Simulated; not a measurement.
System: CH7OSi2, net charge 0, doublet state. It need not be the lowest isomer of its formula. 
Geometry from a B3LYP-D3(BJ)/def2-TZVP optimisation:
```xyz
11

C      2.4777     0.0285     0.4953
Si     1.0102    -0.2969    -0.6240
O     -0.3673     0.0048     0.2281
Si    -1.9980     0.1694     0.2105
H      2.4434     1.0577     0.8647
H      2.4773    -0.6442     1.3539
H      3.4119    -0.1116    -0.0520
H      1.0417     0.6111    -1.8125
H     -2.6387    -1.1210    -0.1340
H     -2.3997     1.1902    -0.7859
H     -2.4346     0.5940     1.5579
```
Charge 0, spin multiplicity 2.

Property: atomisation energy (electronic, to ground-state atoms), in kcal/mol. Cores are frozen in the correlated levels unless marked. Open shells are spin-unrestricted. Spin-orbit coupling is left out. Non-relativistic. The coupled-cluster limit lacks core correlation, which all-electron functionals hold. Basis-set limits of correlation are two-point, X^-3; Hartree-Fock from the larger set.

| level | program | atomisation energy (kcal/mol) |
|---|---|---|
| PBE/def2-TZVPD | unnamed code | 898.1 |
| PBE0/def2-TZVPD | unnamed code | 891.7 |
| MP2/cc-pV(Q+d)Z | unnamed code | 904.5 |
| SCS-MP2/cc-pV(Q+d)Z | unnamed code | 909.0 |

### Question
Predict the CCSD(T)/CBS(cc-pV(T+d)Z,cc-pV(Q+d)Z) result.

### Answer
907.4 kcal/mol
